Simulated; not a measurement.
C₃H₅In, relaxed with RKS PBE-D4/def2-SVP in the Gaussian-basis code of the program from a rough embedded geometry. The force threshold is 0.03 eV/Å; the program also tests the step.

The species carries charge 0 and has multiplicity 1. In takes the def2 core potential. The bonds changed during the relaxation, so this is another structure than the one it started from.

Start:

```xyz
9

C    -0.378    1.042    0.935
C    -0.065   -0.104    0.076
C     0.143   -0.579   -1.135
In    0.610   -2.080   -1.595
H    -1.439    1.405    0.747
H    -0.380    0.668    2.057
H     0.345    1.862    0.858
H     0.272   -0.357   -2.209
H     0.892   -1.857    0.263
```

```tsv
step	energy (eV)	largest force (eV/Å)	largest move (Å)
1	-8349.5902	18.340	0.000
2	-8354.7395	6.188	0.200
3	-8356.3142	1.999	0.195
4	-8356.9982	0.673	0.190
5	-8357.2207	0.576	0.198
6	-8357.2637	0.590	0.158
7	-8357.3096	0.288	0.121
8	-8357.3297	0.209	0.111
9	-8357.3363	0.243	0.059
10	-8357.3666	1.234	0.137
11 (rejected)	-8357.3652	1.954	0.195
12	-8357.3981	0.200	0.097
13	-8357.4189	0.264	0.079
14	-8357.4295	0.725	0.146
15	-8357.4494	0.480	0.067
16	-8357.4559	0.121	0.082
17	-8357.4589	0.147	0.076
18	-8357.4610	0.201	0.117
19	-8357.4647	0.138	0.039
20	-8357.4676	0.094	0.096
21	-8357.4688	0.069	0.052
22	-8357.4688	0.022	0.042
```

End:

```xyz
9

C    -0.385    0.867    0.898
C    -0.265    0.347   -0.456
C    -0.204   -0.029   -1.629
In    1.231   -2.297   -0.851
H    -0.950    1.825    0.892
H    -0.913    0.149    1.556
H     0.613    1.047    1.345
H    -0.250   -0.197   -2.697
H     1.124   -1.711    0.941
```

Run time 30 s (2 threads of an Arm Neoverse V2 on a shared host); peak host memory 0.13 GiB.
